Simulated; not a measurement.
Consider the formal hydrolysis of a Ga–N bond: `C[O][Ga]([NH2])[F]` + H₂O → `C[O][Ga]([OH])[F]` + NH₃.

Calculated with an electronic-structure code (gas phase, PBE0-D4/def2-TZVP geometries, no zero-point term in ΔE). CCSD(T)/CBS is the MP2 limit (def2-TZVPP, def2-QZVPP) plus CCSD(T) − MP2 in def2-TZVPP, frozen cores. This one scheme is used for every species. Functionals use def2-TZVPP. For Ga outer-core shells are correlated without core-valence functions, which leaves a few kJ/mol of doubt a bond. Scalar relativity is left out up to krypton. Each species was taken in one conformer, which may not be the lowest.

```tsv
level	ΔE (kcal/mol)
r2SCAN	-3.9
HF/def2-TZVPP	-4.0
CCSD/def2-TZVPP	-3.4
CCSD/CBS(def2)	-1.9
```

Q: What does CCSD(T)/CBS give? (An estimate is asked.)

A: Computed: -2.0 kcal/mol. The listed levels differ from it by -1.9, -2.0, -1.4, 0.1 kcal/mol.

Largest T1 diagnostic among the species: 0.014.

From PBE to PBE0 (25 % exact exchange), in def2-TZVPP and without D4, ΔE moves by +0.7 kcal/mol.

CCSD(T)/CBS has its own doubt, a few kJ/mol and more with outer-core shells, so smaller differences from it don't rank the levels.

Wall-clock times of runs on species here: PBE0-D4/def2-TZVP relaxation (4 runs), 0.8 to 27 s each. They ran on 2 to 4 threads of AMD EPYC 7R13 or Intel Xeon Platinum 8488C (where recorded), plus one NVIDIA H100 GPU for one of the runs. Some shared hosts and GPUs; development build.
